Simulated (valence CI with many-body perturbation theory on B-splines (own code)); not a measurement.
Which ion has this spectrum?

A relativistic CI+MBPT calculation for an atom or ion with 15 electrons gives these levels (× 10³ cm⁻¹):

```
  J  Parity       E     g
3/2     odd    0.00  1.31
3/2    even  2744.0  0.77
5/2    even  5534.1  1.18
3/2     odd   12711  1.44
5/2     odd   12835  1.17
1/2     odd   13024  0.63
5/2    even   15056  1.42
3/2    even   15303  1.09
1/2    even   15395  1.45
5/2    even   15403  0.96
1/2    even   15464  0.70
3/2    even   15486  0.93
7/2    even   15536  0.99
5/2    even   15932  1.13
```

The energies are calculated, and their last digits are not significant.

Question: Which is it?
A. No87+
B. Cf83+
C. Md86+
D. Fm85+

Answer: D. Fm85+, ground level (3s^2 3p1/2^2 3p3/2) J=3/2.

Run time: the run behind this took 5 min (wall time) on one thread of Arm Neoverse N1. The host was shared with other jobs.
